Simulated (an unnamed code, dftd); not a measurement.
Species: H₅Si₂OF, charge 0, singlet. H5Si2OF (SMILES F[SiH2]O[SiH3]).
B3LYP-D3(BJ)/def2-TZVP minimum from the unnamed code:
```
O
Si 1 1.6188
F 2 1.6008 1 109.56
Si 1 1.6440 2 150.38 3 64.55
H 2 1.4711 3 107.69 1 -118.21
H 2 1.4746 5 113.19 3 118.08
H 4 1.4774 1 108.10 2 152.26
H 4 1.4783 7 109.95 1 -119.54
H 4 1.4810 7 109.79 8 -120.68
```
Charge 0, spin multiplicity 1.

Quantity: enthalpy of formation at 298 K (by atomisation, with harmonic B3LYP-D3(BJ) thermal terms and the atoms' measured values of the G2/97 table; no spin-orbit terms), in kJ/mol. UHF or UKS for unpaired electrons; spin-orbit terms are left out. Cores are frozen in correlated methods. Rows without X2C or -DK are non-relativistic. CBS(X,Y): correlation extrapolated as X^-3, Hartree-Fock from the larger set. A bracket is a step between two methods taken in the basis named. The functionals are non-relativistic, so their misses hold any scalar relativity. 'core' is core correlation in cc-pwCVTZ (1s frozen past Ne), 'X2C' scalar relativity in cc-pVTZ-DK, both at CCSD(T). For partners of very few electrons the exact lower level stands in for a higher one.

```tsv
level	program	enthalpy of formation at 298 K (kJ/mol)	difference against the last row
CAM-B3LYP-D4/def2-TZVPD	unnamed code + dftd4	-780.2	4.8
wB97M-V/def2-TZVPD	unnamed code	-763.3	21.7
MP2/cc-pV(Q+d)Z	unnamed code	-800.9	-15.9
CCSD/cc-pV(D+d)Z	unnamed code	-445.2	339.8
CCSD/cc-pV(Q+d)Z	unnamed code	-721.6	63.4
CCSD(T)/cc-pV(Q+d)Z	unnamed code	-755.6	29.4
CCSD(T)/CBS(cc-pV(T+d)Z,cc-pV(Q+d)Z) + core + X2C	unnamed code	-782.8	2.2
CCSDT(Q)/cc-pV(D+d)Z	unnamed code	-467.4	317.6
CCSD(T)/CBS(cc-pV(T+d)Z,cc-pV(Q+d)Z) + [CCSDT(Q) - CCSD(T)]/cc-pV(D+d)Z + core + X2C	unnamed code	-785.0	0.0
```
